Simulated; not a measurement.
Two structures of CH5BCl2O, closed shell, reached by relaxing down either side of one saddle point (PBE0-D4/def2-TZVP). Energies are electronic, without zero-point energy. Computed with an electronic-structure code (basis: def2-TZVPP and def2-QZVPP); correlated methods freeze the cores. Extrapolation: Hartree–Fock as exp(−7.88 √X), correlation as X^−2.97. First:

```csv
atom,x (Å),y (Å),z (Å)
B1,-1.0047,-0.4800,0.6888
O2,-0.0238,-0.9567,-0.0766
C3,0.3554,-0.3802,-1.3169
Cl4,-1.3429,-1.2854,2.2060
Cl5,-1.9689,0.9192,0.2240
H6,1.5066,1.1459,1.6378
H7,1.0935,1.7603,1.5411
H8,0.7372,0.6314,-1.1672
H9,1.1398,-1.0096,-1.7333
H10,-0.4921,-0.3448,-2.0036
```

Second:

```xyz
10
angstrom
B -0.4811 0.3486 1.2085
O 0.7001 -0.0672 0.1837
C 0.3586 -0.4872 -1.1594
Cl -1.5310 -1.1179 1.3602
Cl -1.3041 1.7974 0.4433
H 1.3026 0.6874 0.1491
H 0.1249 0.6337 2.1987
H -0.1862 0.3080 -1.6662
H 1.2850 -0.7372 -1.6722
H -0.2687 -1.3656 -1.0454
```

(1) Which bonds change from the first to the second?

(2) Give the saddle point's structure and its height above each. (Judge from chemistry; the value comes from the calculation.)

The T1 diagnostic stays at or below 0.012.

## Answers

(1) CH₃BCl₂O ([CH3][O][B]([Cl])[Cl]) + H₂ → BHCl₂ ([Cl][BH][Cl]) + CH₄O ([CH3][OH]) (still joined by a long B–O bond); bonds formed: B1–H7, O2–H6; bonds broken: H6–H7; bonds weakened to dative contacts: B1–O2.

(2) Computed: 47.41 kcal/mol above the first and 34.29 kcal/mol above the second (CCSD(T) at an estimated basis limit (MP2 extrapolated from triple and quadruple zeta, plus CCSD(T) − MP2 in triple zeta)).
B1  (-0.513, 0.157, 1.054)
O2  (0.479, -0.496, 0.110)
C3  (0.396, -0.348, -1.305)
Cl4  (-1.152, -0.970, 2.281)
Cl5  (-1.676, 1.298, 0.304)
H6  (0.884, 0.414, 0.885)
H7  (0.443, 0.917, 1.659)
H8  (0.348, 0.702, -1.596)
H9  (1.286, -0.813, -1.725)
H10  (-0.495, -0.861, -1.667)
(Å)

Labels in which every atom is bracketed show which atoms are joined, not bond orders.

For scale, one of the runs: CCSD(T)/def2-TZVPP, 247 basis functions, launched by `dft run in.yaml --threads 4 --pin off --events-out ev --progress --plain --max-ram 9574MiB`. Time: 100 s of wall clock on 4 CPU threads of a Oxide Virtual Turin-like; the host was shared. Peak host memory: 5.1 GiB.
